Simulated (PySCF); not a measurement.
# Identify the compound

An unknown has the formula C₇H₆N₂. Its calculated NMR data are:

1H NMR (500 MHz, computed): δ 11.23 (br s, 1H), 9.14 (d, 1H), 9.09 (s, 1H), 7.55 (d, 1H), 3.82 (s, 2H).

13C{1H} NMR (computed): δ 172.7 (C), 161.5 (C), 154.8 (CH), 149.7 (CH), 147.2 (C), 118.3 (CH), 47.0 (CH2).

No solvent model, relativity neglected, fast rotation and ring inversion assumed for equivalent nuclei, one computed conformer. Geometry from GFN2-xTB; shieldings: GIAO PBE0/pcSseg-1; PySCF 2.14.

Scale: TMS for 1H (σ = 31.72 ppm), 13C (σ = 186.93 ppm) (reference shieldings calculated alike).

**Question.** Choose the structure that fits.
A. C=N[C@@H]1C=CC(C#N)=C1
B. C#Cc1cnncc1C
C. CC#Cc1cccnn1
D. [H]/N=C1\Cc2cnccc21
E. Cc1cccc(C#N)n1

**Answer.** D. 

- The formula gives 6 degrees of unsaturation (2 rings in the answer).
- 7 carbon signals for 7 carbons: no two carbons are equivalent.
- Carbon types of the structure: 3 × C, 3 × CH, 1 × CH2, leaving 1 H on heteroatoms.
- δC 172.7: C=N carbon.
- δC 161.5, 147.2: substituted aromatic carbon.
- δC 154.8, 149.7: aromatic CH next to a ring nitrogen; the adjacent pyridine-type nitrogen withdraws density from it.
- δH 11.23: hydrogen on an imine nitrogen; exchangeable, gas-phase position.
- δH 9.14, 9.09: hydrogen on an aromatic CH next to a ring nitrogen; ring current plus the neighbouring ring nitrogen.

The others: C#Cc1cnncc1C has carbons computed at 156.5, 155.9, 143.4, 124.5, 101.2, 83.6, 20.0, with a different DEPT pattern; CC#Cc1cccnn1 has carbons computed at 151.7, 151.6, 134.9, 128.7, 101.9, 85.5, 5.8, with a different DEPT pattern; Cc1cccc(C#N)n1 has carbons computed at 165.5, 142.4, 139.1, 134.2, 130.4, 123.1, 27.4, with a different DEPT pattern; C=N[C@@H]1C=CC(C#N)=C1 would give 6 signals for carbon-bound and other non-exchanging H, not 4.

The OH or NH signal is concentration- and solvent-dependent in practice; the value given is the gas-phase one. Shifts are as computed. Against solution values, carbons near 30 ppm lie about +3 ppm off and those near 130 ppm about +5 ppm. Of 1211 compounds with measured shifts, 218 miss one by over three times the rms of a fit or turn the order of signals round; such compounds aren't used in these exercises. No couplings were computed; multiplicities are counted from neighbouring protons, with m where these are inequivalent, close in shift, in a saturated or five-membered ring or joined by F or P, and br s for small geminal =CH2 splittings.

Cost: 5 timed runs behind this (PBE0/pcSseg-1 NMR shielding; inputs of 15 atoms) took 22 s to 1.8 min of wall time each (median 42 s), on one thread of Arm Neoverse N1 or Intel Xeon at 2.5 GHz (where recorded). Some hosts were shared with other jobs.
